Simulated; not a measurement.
The program was given this input for GeBr2 in its lowest triplet, an excited state (the ground state is a closed-shell singlet):
Input:
```yaml
crystal:
  periodic: [false, false, false]
  atoms:
    - {symbol: Ge, position_ang: [0.01662620, 0.00626078, 1.00353305]}
    - {symbol: Br, position_ang: [1.08727208, -1.65040649, -0.46661885]}
    - {symbol: Br, position_ang: [-1.10247318, 1.64468236, -0.45089707]}
basis:
  gaussian:
    orbitals: cc-pVDZ
hamiltonian:
  xc: {name: wB97X}
magnetization: {spin_polarized: true, initial_magnetization: 2}
```

Q: What number of basis functions does the program with WB97X/cc-pVDZ give?

A: 81

Q: What is the computed <S^2> (WB97X/cc-pVDZ)?

A: 2.017

Q: What is the computed total energy of this triplet (WB97X/cc-pVDZ, non-relativistic)?

A: -7225.310140 Ha
